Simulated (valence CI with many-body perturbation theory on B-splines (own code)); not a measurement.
**Hs³⁴⁺: what each term of the Hamiltonian does**

Calculated by valence CI with perturbative core correlation (CI+MBPT): six valence electrons over a frozen Dirac-Fock core [Xe] 4f14, radial functions for each j: 7 s, 7 p, 8 d, 6 f, 4 g, 1 h, with the one-electron correlation potential Σ1 (screened to all orders), the two-electron term Σ2, the three-electron term Σ3, Breit, model QED; selected single and double excitations, second order for the rest, scaled by the run's own slope (own B-spline code, finite nucleus).

No measured spectrum was set against this ion. As an estimate, large intervals hold to a few tenths of a per cent, small ones and those within an open d or f shell to about a per cent. Not all symmetries were solved, so the list stops early. Among the levels kept, up to 450 cm⁻¹ of a level comes from second order outside the variational space, and about a tenth of that is noise between levels of different J, which matters for small intervals. Only levels of the ground parity were solved; by the run's estimate the other parity begins above the list, which can be wrong where configurations are misplaced.

Each rung adds one term. CI alone is the Dirac-Coulomb CI over the frozen core; QED comes last and gives the full result, which names the levels. Energies are above (5d3/2^4 5d5/2^2) J=4 on the same rung, in cm⁻¹.

Levels are named by their leading jj configuration (3d3/2^4 stands for four electrons in 3d with j = 3/2), which in mixed levels can hold well under half, so a name can repeat and another be missing.

| Level | CI alone | + Σ1 | + Σ2 | + Σ3 | + Breit | Full |
| --- | --- | --- | --- | --- | --- | --- |
| (5d3/2^4 5d5/2^2) J=2 | 17618 | 17624 | 18141 | 17374 | 17541 | 17543 |
| (5d3/2^4 5d5/2^2) J=0 | 61913 | 61965 | 64116 | 62319 | 62771 | 62782 |
| (5d3/2^3 5d5/2^3) J=3 | 225859 | 227892 | 230638 | 230698 | 227544 | 228081 |
| (5d3/2^3 5d5/2^3) J=4 | 229856 | 231869 | 233838 | 233828 | 230589 | 231119 |
| (5d3/2^3 5d5/2^3) J=1 | 236800 | 238829 | 242423 | 241913 | 238990 | 239527 |
| (5d3/2^3 5d5/2^3) J=5 | 252938 | 254972 | 255413 | 254852 | 251395 | 251926 |

Problem. How does the ionisation energy move along the ladder, and which term matters most?

Solution. CI alone 1137.4, + Σ1 1139.7, + Σ2 1142.6, + Σ3 1142.6, + Breit 1142.1, + QED 1142.1 eV. The largest step is Σ2, 2.9 eV. NIST lists 1140 ± 5 eV (theoretical).

Cost: the run behind this took 43 min of wall time on one thread of Intel Xeon at 2.3 GHz. The host was shared with other jobs.
